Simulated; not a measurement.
Reactions of `B[SiH2]C(B)F`.

Isolated molecules relaxed with PBE0-D4/def2-TZVP; ΔE leaves out vibrations. CBS: MP2 limit from def2 TZ/QZ plus the TZ coupled-cluster correction, frozen cores. This one scheme is used for every species. DFT in def2-TZVPP. One conformer a species, not always the lowest. Close contacts that the SMILES don't draw, and that count in the energies: F···B 1.87 Å in `B[SiH2]C(B)F`.

```tsv
reaction	B2PLYP (kcal/mol)	HF/CBS(def2) (kcal/mol)
`B[SiH2]C(B)F` + `NC[SiH3]` → `B[SiH2]CN` + `BC(F)[SiH3]`	1.1	-7.8
`B[SiH2]C(B)F` → `B[SiH2]B` + `[CH]F`	98.5	76.9
`B[SiH2]C(B)F` + `N[SiH2]CO` → `BN[SiH2]CO` + `BC(F)[SiH3]`	-38.4	-47.6
`B[SiH2]C(B)F` + `O[SiH]([SiH3])Cl` → `BO[SiH]([SiH3])Cl` + `B[SiH2]CF`	-27.9	-41.3
`B[SiH2]C(B)F` → `B[SiH](B)CF`	9.2	-1.1
`B[SiH2]C(B)F` + `[NH2][AlH2]` → `B[NH][AlH2]` + `B[SiH2]CF`	-26.3	-38.1
`B[SiH2]C(B)F` + H–F → `BF` + `B[SiH2]CF`	-31.4	-45.9
`B[SiH2]C(B)F` + `OB1CO1` → `BOB1CO1` + `B[SiH2]CF`	-24.1	-38.6
`B[SiH2]C(B)F` + `CC=N` → `BN=CC` + `B[SiH2]CF`	-25.8	-33.0
`B[SiH2]C(B)F` + H₂O → `B[SiH2]C(O)F` + BH₃	17.1	2.7
```

Give the CCSD(T)/CBS values in the same order. (Best estimate.)

The program gave: 1.4, 98.6, -36.7, -26.6, 8.9, -25.2, -28.2, -23.0, -23.2, 19.4 kcal/mol.

Largest T1 diagnostic: 0.018, for `[CH]F`.

Wall-clock times of runs on species here (2 to 13 atoms): PBE0-D4/def2-TZVPP single point (23 runs), 0.15 to 6 s each; PBE0-D4/def2-TZVP vibrational analysis (19 runs), 0.8 s to 3.7 min each. They ran on 2 to 4 threads of various AMD EPYC, Arm Neoverse and Intel Xeon processors (where recorded). Some hosts were shared with other jobs. The program was a development build.
